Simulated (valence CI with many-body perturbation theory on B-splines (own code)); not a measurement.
Values are calculated unless marked as measured or tabulated.
**Energy levels of Og LXXXVII**

Level of theory: relativistic CI+MBPT: four valence electrons over a frozen Dirac-Fock core [Ar] 3d10, radial functions for each j: 11 s, 11 p, 9 d, 7 f, 5 g, 2 h, 1 i, with the one-electron correlation potential Σ1, the two-electron term Σ2, the three-electron term Σ3, Breit, model QED; selected CI, second order for the rest (own B-spline code, finite nucleus).

No measured spectrum was set against this ion. As an estimate, large intervals hold to a few tenths of a per cent, small ones and those within an open d or f shell to about a per cent. The list stops below the first excitations out of the core. The start configuration was taken from a lighter ion of the sequence.

Levels 46 to 76 of 76, with energies above the lowest level, (4s^2 4p1/2^2) J=0. "Leading %" is the weight of the configuration and term that name the level; weights of strongly mixed levels are sums over their largest components and can fall short. In the jj column 3d3/2^4 stands for four electrons in 3d with j = 3/2.

```csv
No.,Configuration,Term,J,E (× 10³ cm⁻¹),Leading %,Leading jj,g,Second component
46,4s4p²4d,³D,2,25754,31,4s 4p1/2 4p3/2 4d3/2 (96 %),1.325,17 % 4s4p²4d ⁵P
47,4s4p²4d,³D,1,25763,33,4s 4p1/2 4p3/2 4d3/2 (100 %),1.370,25 % 4s4p²4d ⁵P
48,4s4p²4d,³D,3,25765,26,4s 4p1/2 4p3/2 4d3/2 (99 %),1.145,18 % 4s4p²4d ³G
49,4s²4p4d,³D°,3,25841,68,4s^2 4p3/2 4d5/2 (99 %),1.214,30 % 4s²4p4d ¹F°
50,4s²4p4d,¹P°,1,25900,61,4s^2 4p3/2 4d5/2 (99 %),1.072,27 % 4s²4p4d ³P°
51,4s4p²4d,³D,1,25961,35,4s 4p1/2 4p3/2 4d3/2 (99 %),1.011,28 % 4s4p²4d ¹P
52,4s4p²4d,³F,2,25977,30,4s 4p1/2 4p3/2 4d3/2 (92 %),0.998,19 % 4s4p²4d ¹D
53,4s4p²4d,³P,0,26003,69,4s 4p1/2 4p3/2 4d3/2 (87 %),,18 % 4s4p²4d ¹S
54,4s²4d²,³F,2,26683,63,4s^2 4d3/2^2 (92 %),0.787,25 % 4s²4d² ¹D
55,4s²4d²,³P,0,26832,58,4s^2 4d3/2^2 (92 %),,34 % 4s²4d² ¹S
56,4s4p²4d,⁵D,4,27130,46,4s 4p1/2 4p3/2 4d5/2 (100 %),1.372,34 % 4s4p²4d ⁵F
57,4s4p²4d,³G,5,27291,65,4s 4p1/2 4p3/2 4d5/2 (99 %),1.251,35 % 4s4p²4d ⁵F
58,4s4p²4d,³P,2,27296,35,4s 4p1/2 4p3/2 4d5/2 (99 %),1.363,17 % 4s4p²4d ⁵P
59,4s4p²4d,³F,3,27382,39,4s 4p1/2 4p3/2 4d5/2 (99 %),1.298,30 % 4s4p²4d ⁵P
60,4s4p²4d,³D,3,27445,62,4s 4p1/2 4p3/2 4d5/2 (99 %),1.282,10 % 4s4p²4d ⁵D
61,4s4p²4d,³P,1,27467,32,4s 4p1/2 4p3/2 4d5/2 (99 %),1.159,29 % 4s4p²4d ³D
62,4s4p²4d,³F,4,27483,38,4s 4p1/2 4p3/2 4d5/2 (97 %),1.148,37 % 4s4p²4d ¹G
63,4p³4d,³D°,2,27486,30,4p1/2^2 4p3/2 4d3/2 (93 %),1.029,18 % 4p³4d ³F°
64,4s4p²4d,¹D,2,27502,33,4s 4p1/2 4p3/2 4d5/2 (98 %),1.089,16 % 4s4p²4d ³F
65,4s4p²4d,³D,3,27541,42,4s 4p1/2 4p3/2 4d5/2 (98 %),1.233,25 % 4s4p²4d ³F
66,4p³4d,³P°,0,27542,62,4p1/2^2 4p3/2 4d3/2 (94 %),,22 % 4p³4d ⁵D°
67,4s4p²4d,³F,4,27576,63,4s 4p1/2 4p3/2 4d5/2 (96 %),1.183,22 % 4s4p²4d ³G
68,4p³4d,³D°,1,27582,35,4p1/2^2 4p3/2 4d3/2 (97 %),1.063,27 % 4p³4d ³P°
69,4p³4d,³F°,3,27591,27,4p1/2^2 4p3/2 4d3/2 (98 %),1.057,22 % 4p³4d ³G°
70,4s4p²4d,³D,1,27591,36,4s 4p1/2 4p3/2 4d5/2 (97 %),0.960,23 % 4s4p²4d ¹P
71,4s4p²4d,³S,1,27690,29,4s 4p1/2 4p3/2 4d5/2 (98 %),1.287,24 % 4s4p²4d ¹P
72,4s4p²4d,³P,0,27691,54,4s 4p1/2 4p3/2 4d5/2 (97 %),,41 % 4s4p²4d ¹S
73,4s4p²4d,³D,2,27709,39,4s 4p1/2 4p3/2 4d5/2 (96 %),1.158,26 % 4s4p²4d ¹D
74,4s4p²4d,¹F,3,27722,46,4s 4p1/2 4p3/2 4d5/2 (96 %),1.064,26 % 4s4p²4d ³F
75,4s4p²4d,³P,2,27746,44,4s 4p1/2 4p3/2 4d5/2 (98 %),1.182,17 % 4s4p²4d ³F
76,4s4p4d²,⁵G°,2,28013,51,4s 4p1/2 4d3/2^2 (97 %),0.543,35 % 4s4p4d² ³F°
```

The run behind this took 3.7 min on one thread of Arm Neoverse V2. The host was shared with other jobs, which can slow a run.
